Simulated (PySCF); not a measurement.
## UHF on Po⁺ (polonium, charge +1)

Configuration: [Xe] 4f14 5d10 6s2 6p3, high-spin 4S determinant. Calculation: PySCF 2.14, in def2-TZVP with the def2 core potential (60 electrons); a scalar-relativistic core potential.

```json
{
  "Total energy": "-236.458997 hartree",
  "One-electron energy": "-404.9877 hartree",
  "Hartree (Coulomb) energy": "185.5571 hartree",
  "Exchange energy": "-17.0285 hartree",
  "⟨S²⟩": "3.7546",
  "⟨L²⟩": "0.000",
  "Sum of ⟨r⟩": "31.16 bohr",
  "Sum of ⟨r²⟩": "55.85 bohr²",
  "Time after the integrals": "0.16 s of wall time on 1 thread of Neoverse-V2 (shared host)"
}
```

```csv
shell,electrons,mean orbital energy (hartree),"rms radius, mean of both spins (bohr)"
5s α,1,-7.56143,0.875
5s β,1,-7.54214,0.875
5p α,3,-4.99597,0.990
5p β,3,-4.98080,0.990
5d α,5,-1.88440,1.26
5d β,5,-1.86488,1.26
6s α,1,-1.20687,2.20
6s β,1,-0.96852,2.20
6p α,3,-0.65821,2.77
```

Energies and moments cover only the electrons outside the core potential. Spin-orbit coupling, which splits the p, d and f shells strongly at this Z, is absent. Spin-orbit coupling is strong in this species (close to jj coupling), so the high-spin LS determinant is a model state, not a physical level.
